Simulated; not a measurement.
```yaml
crystal:
  periodic: [false, false, false]
  atoms:
    - {symbol: Sr, position_ang: [-1.084158, 4.970519, -0.051513]}
    - {symbol: Sr, position_ang: [2.335220, -2.264886, -0.384001]}
    - {symbol: Sr, position_ang: [-1.712570, -0.489873, -0.204793]}
    - {symbol: Sr, position_ang: [-1.152875, -4.431527, -0.029351]}
    - {symbol: Sr, position_ang: [1.748991, 2.419075, -0.091484]}
    - {symbol: S, position_ang: [1.511146, 5.262230, 0.087312]}
    - {symbol: S, position_ang: [-1.194356, 2.256436, -0.261185]}
    - {symbol: S, position_ang: [-3.059341, -2.618454, 1.183479]}
    - {symbol: S, position_ang: [3.396094, 0.231351, -0.106245]}
    - {symbol: S, position_ang: [-3.313966, -2.750815, -1.002225]}
    - {symbol: S, position_ang: [1.496815, -4.898058, -0.175494]}
basis:
  gaussian: {orbitals: def2-TZVPD, initial_orbitals: start.molden}
total_charge: -1
magnetization: {spin_polarized: true, initial_magnetization: 1}
hamiltonian: {xc: pbe0, dispersion: d4}
scf: {omitted_lower_state_checks: [starts]}
output: {orbitals: {seedname: orbitals}}
```

The file start.molden holds the orbitals of an earlier run on this structure, at another level or in another basis.

```sh
$ dft run in.yaml --threads 4 --pin off --events-out ev --progress --plain --max-ram 6963MiB
```

Problem. Does this run fit into the memory that it is given?

Solution. No. It has 441 basis functions, and the program plans for 8 GiB where 7 GiB are given.

Run time: the PBE0-D4/def2-TZVPD single point behind this (11 atoms in its input) lasted 32 s of wall time on 4 threads of AMD EPYC. The host was shared, so the time is rough. The program was a development build.
